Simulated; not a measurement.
The numbers below are computed, except where a source is named.
Question: Excited configurations of Cf+: one electron is placed in a higher orbital outside [Rn] 5f10. The ground configuration is [Rn] 5f10 7s1. Level of theory: Dirac Kohn-Sham, LDA (Slater exchange, Perdew-Wang correlation), spin-unpolarised, spherical densities, finite nucleus; open shells fill j = l - 1/2 first; Fermi nuclear charge, rms radius 5.84 fm (estimated from 0.836 A^(1/3) + 0.57 fm) (a radial shooting solver on a logarithmic mesh with Libxc functionals). Excitation = E - E(ground); binding = E(ion) - E, where the ion is the core of charge +2; n* = 2/sqrt(2 binding) in atomic units, and the quantum defect is n - n*.

| outer orbital | excitation (eV) | binding (eV) | n* | quantum defect | eigenvalue (eV) | <r> (bohr) |
|---|---|---|---|---|---|---|
| 6f5/2 | 9.068 | 3.496 | 3.945 | 2.055 | -2.489 | 8.717 |
| 7p1/2 | 3.539 | 9.026 | 2.456 | 4.544 | -6.743 | 4.355 |
| 7d3/2 | 7.928 | 4.636 | 3.426 | 3.574 | -3.488 | 7.718 |
| 7f5/2 | 10.215 | 2.349 | 4.813 | 2.187 | -1.791 | 14.95 |

Estimate the row for 6d3/2.

Answer: excitation (eV) 2.611; binding (eV) 9.954; n* 2.338; quantum defect 3.662; eigenvalue (eV) -6.359; <r> (bohr) 3.000. The Delta-SCF ionisation energy is 12.565 eV (NIST Atomic Spectra Database: 12.0 eV, semi-empirical). Self-interaction in the functional shifts the binding energies and quantum defects, so they are the method's values and not measured ones. Spin polarisation and multiplet splitting are left out, so open shells lie too high by an amount that depends on their filling.

Beside tabulated values, note that spin-unpolarised runs miss the spin-polarisation part of the exchange energy of open shells.

Timing: 7 timed runs behind this needed 0.33 to 0.39 s of wall time each (median 0.36 s), on one thread (processor not recorded).
